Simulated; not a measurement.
The numbers below are computed, except where a source is named.
Question: Species: Np20+. Configuration: [Xe] 4f14 5d5. Code: a radial shooting solver on a logarithmic mesh with Libxc functionals. Model: scalar-relativistic Kohn-Sham, BLYP, spin-polarised, spherical densities, finite nucleus; open shells are filled with parallel spins first (spin-orbit coupling, left out, can overturn this in heavy ions); Fermi nuclear charge, rms radius 5.7436 fm. Some entries of the table are withheld. Estimate them.

orbital  occ.  eigenvalue (hartree)  <1/r> (bohr^-1)  <r> (bohr)
1s up       1             -4390.526            125.0     0.01344
1s down     1             -4390.525            125.0     0.01344
2s up       1             -837.5163            29.47     0.05640
2s down     1             -837.4671            29.48     0.05640
2p up       3             -696.4865            24.49     0.05268
2p down     3             -696.4440            24.49     0.05268
3s up       1             -224.0371            10.86      0.1455
3s down     1             -224.0156            10.86      0.1455
3p up       3             -184.9614            9.463      0.1499
3p down     3             -184.9380            9.464      0.1499
3d up       5             -151.5365            8.770      0.1364
3d down     5             -151.4991            8.770      0.1364
4s up       1             -68.96788            4.757      0.3140
4s down     1             -68.92183            4.755      0.3141
4p up       3             -56.15727            4.179      0.3383
4p down     3             -56.11397            4.179      0.3382
4d up       5             -43.44499            3.781      0.3500
4d down     5             -43.39365            3.782      0.3498
4f up       7             -30.06608              (1)      0.3434
4f down     7             -30.01083              (2)      0.3428
5s up       1             -26.77612            2.220      0.6341
5s down     1             -26.55004            2.232      0.6321
5p up       3             -22.54268            1.957      0.6989
5p down     3             -22.28633            1.964      0.6977
5d up       5             -17.99907            1.720         (3)
5d down     0             -17.73544            1.719         (4)

Answer: 
(1) 4f up <1/r> (bohr^-1): 3.448
(2) 4f down <1/r> (bohr^-1): 3.452
(3) 5d up <r> (bohr): 0.7742
(4) 5d down <r> (bohr): 0.7753

Cost: the run behind this took 0.3 s of wall time on one thread (processor not recorded).
